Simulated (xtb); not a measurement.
Relaxation of germylsilane in the triplet state, not its singlet ground state (intended: bonds 3 Ge–H, 1 Ge–Si, 3 H–Si; torsions set: H3-Si1-Ge2-H6 = 0 deg). Method: GFN2-xTB as run in xtb.

```bash
xtb start.xyz --gfn 2 --chrg 0 --uhf 2 --ohess vtight --cycles 600 --iterations 500
```

```xyz
8

Si    -0.044960    -0.856223     0.864493
Ge     0.039686     0.780855    -0.789365
H      1.103595    -0.725487     1.761854
H     -1.272441    -0.728750     1.648859
H     -0.014485    -2.184647     0.250963
H      1.217864     1.712807    -0.712157
H      0.099302     0.277612    -2.202380
H     -1.128592     1.723767    -0.822335
```

Output:

```
   -------------------------------------------------
          |                Calculation Setup                |
           -------------------------------------------------

          program call               : xtb start.xyz --gfn 2 --chrg 0 --uhf 2 --ohess vtight --cycles 600 --iterations 500
          coordinate file            : start.xyz


           -------------------------------------------------
          |                 G F N 2 - x T B                 |
           -------------------------------------------------

        Reference                      10.1021/acs.jctc.8b01176
      * Hamiltonian:
        H0-scaling (s, p, d)           1.850000    2.230000    2.230000
        zeta-weighting                 0.500000
      * Dispersion:
        s8                             2.700000
        a1                             0.520000
        a2                             5.000000
        s9                             5.000000
      * Repulsion:
        kExp                           1.500000    1.000000
        rExp                           1.000000
      * Coulomb:
        alpha                          2.000000
        third order                    shell-resolved
        anisotropic                    true
        a3                             3.000000
        a5                             4.000000
        cn-shift                       1.200000
        cn-exp                         4.000000
        max-rad                        5.000000


          ...................................................
          :                      SETUP                      :
          :.................................................:
          :  # basis functions                  26          :
          :  # atomic orbitals                  24          :
          :  # shells                           12          :
          :  # electrons                        14          :
          :  max. iterations                   500          :
          :  Hamiltonian                  GFN2-xTB          :
          :  restarted?                      false          :
          :  GBSA solvation                  false          :
          :  PC potential                    false          :
          :  electronic temp.          300.0000000     K    :
          :  accuracy                    1.0000000          :
          :  -> integral cutoff          0.2500000E+02      :
          :  -> integral neglect         0.1000000E-07      :
          :  -> SCF convergence          0.1000000E-05 Eh   :
          :  -> wf. convergence          0.1000000E-03 e    :
          :  Broyden damping             0.4000000          :
          :  net charge                          0          :
          :  unpaired electrons                  2          :
          ...................................................

 iter      E             dE          RMSdq      gap      omega  full diag
   1     -6.4521552 -0.645216E+01  0.786E+00    0.01       0.0  T
   2     -6.4542786 -0.212331E-02  0.743E+00    0.00       1.0  T
   3     -6.5417988 -0.875202E-01  0.441E+00    0.01       1.0  T
   4     -6.5596767 -0.178780E-01  0.242E+00    0.01       1.0  T
   5     -6.5448388  0.148379E-01  0.218E+00    0.03       1.0  T
   6     -6.5661536 -0.213148E-01  0.149E+00    0.04       1.0  T
   7     -6.5660120  0.141560E-03  0.145E+00    0.03       1.0  T
   8     -6.5660391 -0.271033E-04  0.721E-01    0.00       1.0  T
   9     -6.5644067  0.163244E-02  0.834E-01    0.01       1.0  T
  10     -6.5661115 -0.170480E-02  0.280E-01    0.00       1.0  T
  11     -6.5661115  0.530867E-08  0.274E-01    0.00       1.0  T
  12     -6.5661027  0.878753E-05  0.128E-01    0.00       1.0  T
  13     -6.5661134 -0.106378E-04  0.491E-02    0.00       1.0  T
  14     -6.5661208 -0.749258E-05  0.264E-02    0.00       1.3  T
  15     -6.5661207  0.124602E-06  0.837E-03    0.00       4.2  T
  16     -6.5661209 -0.132545E-06  0.448E-03    0.00       7.9  T
  17     -6.5661209 -0.335938E-09  0.149E-03    0.00      23.7  T
  18     -6.5661209  0.214059E-09  0.223E-04    0.00     158.9  T
  19     -6.5661209 -0.807407E-10  0.122E-04    0.00     288.9  T

   *** convergence criteria satisfied after 19 iterations ***

         #    Occupation            Energy/Eh            Energy/eV
      -------------------------------------------------------------
         1        2.0000           -0.6820654             -18.5599
         2        2.0000           -0.6040031             -16.4358
         3        2.0000           -0.4418709             -12.0239
         4        2.0000           -0.4416882             -12.0189
         5        2.0000           -0.4165878             -11.3359
         6        2.0000           -0.4164923             -11.3333
         7        1.0000           -0.3809674             -10.3667
         8        0.5022           -0.1803137              -4.9066 (HOMO)
         9        0.4978           -0.1802973              -4.9061 (LUMO)
[...]


Wiberg/Mayer (AO) data.
largest (>0.10) Wiberg bond orders for each atom

 ---------------------------------------------------------------------------
     #   Z sym  total        # sym  WBO       # sym  WBO       # sym  WBO
 ---------------------------------------------------------------------------
     1  14 Si   2.956 --     4 H    0.896     3 H    0.880     5 H    0.880
                             2 Ge   0.264
     2  32 Ge   2.913 --     7 H    0.871     8 H    0.871     6 H    0.854
                             1 Si   0.264
     3   1 H    0.991 --     1 Si   0.880
     4   1 H    0.990 --     1 Si   0.896
     5   1 H    0.991 --     1 Si   0.880
     6   1 H    0.985 --     2 Ge   0.854
     7   1 H    0.987 --     2 Ge   0.871
     8   1 H    0.987 --     2 Ge   0.871
 ---------------------------------------------------------------------------

Topologies differ in total number of bonds
Writing topology from bond orders to xtbtopo.mol

molecular dipole:
                 x           y           z       tot (Debye)
 q only:       -0.133      -0.327       0.344
   full:        0.074      -0.260       0.325       1.075
molecular quadrupole (traceless):
                xx          xy          yy          xz          yz          zz
 q only:        1.487       0.287      -0.623       0.103       0.736      -0.864
  q+dip:        1.104       0.316      -0.367      -0.127       0.891      -0.737
   full:        1.030      -0.827      -0.590       1.049       1.270      -0.439

           -------------------------------------------------
          |                Geometry Summary                 |
           -------------------------------------------------

      molecular mass/u    :      106.7606934
   center of mass at/Å    :        0.2341582       0.3773431      -0.3584641
  moments of inertia/u·Å² :        0.9273969E+01   0.2212313E+03   0.2238031E+03
rotational constants/cm⁻¹ :        0.1817737E+01   0.7619912E-01   0.7532350E-01

 * 6 selected distances

     #   Z          #   Z                                           value/Å
     1  14 Si       3   1 H                                       1.4642445
     1  14 Si       4   1 H                                       1.4670499
     1  14 Si       5   1 H                                       1.4641668 (min)
     2  32 Ge       6   1 H                                       1.5695983 (max)
     2  32 Ge       7   1 H                                       1.5454539
     2  32 Ge       8   1 H                                       1.5456936

 * 2 distinct bonds (by element types)

   Z      Z             #   av. dist./Å        max./Å        min./Å
   1 H   14 Si          3     1.4651538     1.4670499     1.4641668
   1 H   32 Ge          3     1.5535819     1.5695983     1.5454539

           -------------------------------------------------
          |               Frequency Printout                |
           -------------------------------------------------
 projected vibrational frequencies (cm⁻¹)
eigval :       -0.00    -0.00    -0.00     0.00     0.00     0.00
eigval :       93.36   109.50   161.16   208.75   279.88   327.31
Molecule has the following symmetry elements: (sigma)
It seems to be the Cs point group
eigval :      675.60   754.07   804.42   809.99   814.03   824.49
eigval :     1454.56  1669.92  1734.61  2215.86  2221.77  2232.52
 reduced masses (amu)
   1: 22.32   2: 59.41   3: 56.41   4: 58.16   5: 31.14   6: 15.51   7: 36.31   8:  1.33
   9:  4.66  10:  3.07  11:  2.99  12:  3.85  13:  3.12  14:  2.18  15:  1.82  16:  1.85
  17:  2.12  18:  2.91  19:  1.40  20:  2.01  21:  2.13  22:  1.21  23:  2.15  24:  2.22
 IR intensities (km·mol⁻¹)
   1:  0.85   2:  0.06   3:  0.02   4:  0.08   5:  0.21   6:  0.41   7:  0.06   8:  0.47
   9:  0.86  10:  5.23  11:  0.54  12:  5.80  13:116.24  14:344.10  15:  1.80  16:286.55
  17:264.88  18:367.62  19:333.20  20:845.55  21:702.40  22:  5.72  23:505.59  24:459.89
 Raman intensities (Ä⁴*amu⁻¹)
   1:  0.00   2:  0.00   3:  0.00   4:  0.00   5:  0.00   6:  0.00   7:  0.00   8:  0.00
   9:  0.00  10:  0.00  11:  0.00  12:  0.00  13:  0.00  14:  0.00  15:  0.00  16:  0.00
  17:  0.00  18:  0.00  19:  0.00  20:  0.00  21:  0.00  22:  0.00  23:  0.00  24:  0.00
 output can be read by thermo (or use thermo option).
 writing <g98.out> molden fake output.
 recommended (thermochemical) frequency scaling factor: 1.0
           -------------------------------------------------
          |             Thermodynamic Functions             |
           -------------------------------------------------

cs  symmetry found (for desy threshold:  0.10E+00) used in thermo

          ...................................................
          :                      SETUP                      :
          :.................................................:
          :  # frequencies                          18      :
          :  # imaginary freq.                       0      :
          :  linear?                             false      :
          :  only rotor calc.                    false      :
          :  symmetry                               cs      :
          :  rotational number                       1      :
          :  scaling factor                  1.0000000      :
          :  rotor cutoff                   50.0000000 cm⁻¹ :
          :  imag. cutoff                  -20.0000000 cm⁻¹ :
          :.................................................:

    mode    ω/cm⁻¹     T·S(HO)/kcal·mol⁻¹    T·S(FR)/kcal·mol⁻¹   T·S(vib)
   ------------------------------------------------------------------------
       1     93.36    -1.06986 ( 92.40%)    -0.87120 (  7.60%)    -1.05476
       2    109.50    -0.97727 ( 95.83%)    -0.82403 (  4.17%)    -0.97088
       3    161.16    -0.75616 ( 99.08%)    -0.70964 (  0.92%)    -0.75573
       4    208.75    -0.61258 ( 99.67%)    -0.63303 (  0.33%)    -0.61264
       5    279.88    -0.45749 ( 99.90%)    -0.54621 (  0.10%)    -0.45758
   ------------------------------------------------------------------------

   temp. (K)  partition function   enthalpy   heat capacity  entropy
                                   cal/mol     cal/K/mol   cal/K/mol   J/K/mol
 298.15  VIB   38.6                 2506.057     15.119     15.590
         ROT  0.518E+05              888.752      2.981     24.552
         INT  0.200E+07             3394.809     18.100     40.142
         TR   0.107E+28             1481.254      4.968     39.895
         TOT                        4876.0631    23.0685    80.0366   334.8730

       T/K    H(0)-H(T)+PV         H(T)/Eh          T*S/Eh         G(T)/Eh
   ------------------------------------------------------------------------
    298.15    0.777050E-02    0.473919E-01    0.380280E-01    0.936396E-02
   ------------------------------------------------------------------------

         :::::::::::::::::::::::::::::::::::::::::::::::::::::
         ::                  THERMODYNAMIC                  ::
         :::::::::::::::::::::::::::::::::::::::::::::::::::::
         :: total free energy          -6.579688644668 Eh   ::
         ::.................................................::
         :: total energy               -6.589052604243 Eh   ::
         :: zero point energy           0.039621420010 Eh   ::
         :: G(RRHO) w/o ZPVE           -0.030257460436 Eh   ::
         :: G(RRHO) contrib.            0.009363959574 Eh   ::
         :::::::::::::::::::::::::::::::::::::::::::::::::::::

optimized geometry written to: xtbopt.xyz


           -------------------------------------------------
          | TOTAL ENERGY               -6.589052604243 Eh   |
          | TOTAL ENTHALPY             -6.541660683074 Eh   |
          | TOTAL FREE ENERGY          -6.579688644668 Eh   |
          | GRADIENT NORM               0.001517841820 Eh/α |
          | HOMO-LUMO GAP               3.104124909624 eV   |
           -------------------------------------------------
```

On the triplet surface the Si–Ge bond breaks, so the final energy and frequencies belong to a loosely bound SiH3···GeH3 pair. xtb reports convergence, but the final gradient norm is 0.0015 Eh/bohr, too large for a stationary point.
